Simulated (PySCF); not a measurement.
Gas-phase reaction: 2 CF3Br = Br2 + F2 + C2F4

Method: PySCF energies plus ideal-gas RRHO corrections (1 bar). † marks an energy on the PBE0/def2-TZVP geometry and frequencies; other levels use their own. MP2 freezes the core. 6-31G* has spherical d functions here. All species are closed-shell singlets. B3LYP is the form with VWN-RPA correlation. Br: all electrons, no relativistic terms. MP2 isn't extrapolated to the basis-set limit.

```tsv
level	ΔH°(298 K), kJ
B3LYP/def2-TZVP†	…
BLYP/def2-TZVP†	589
HF/6-31G*	…
HF/def2-TZVP†	704
MP2/def2-SVP†	718
MP2/def2-TZVPP†	712
PBE/def2-SVP	661
PBE/def2-TZVP†	…
PBE0/def2-TZVP	668
LDA/def2-TZVP†	…
ωB97X-V/def2-TZVP†	680
```

Q: Fill in the missing entries.

A: 
- B3LYP/def2-TZVP†, ΔH°(298 K), kJ: 631
- HF/6-31G*, ΔH°(298 K), kJ: 721
- PBE/def2-TZVP†, ΔH°(298 K), kJ: 630
- LDA/def2-TZVP†, ΔH°(298 K), kJ: 709
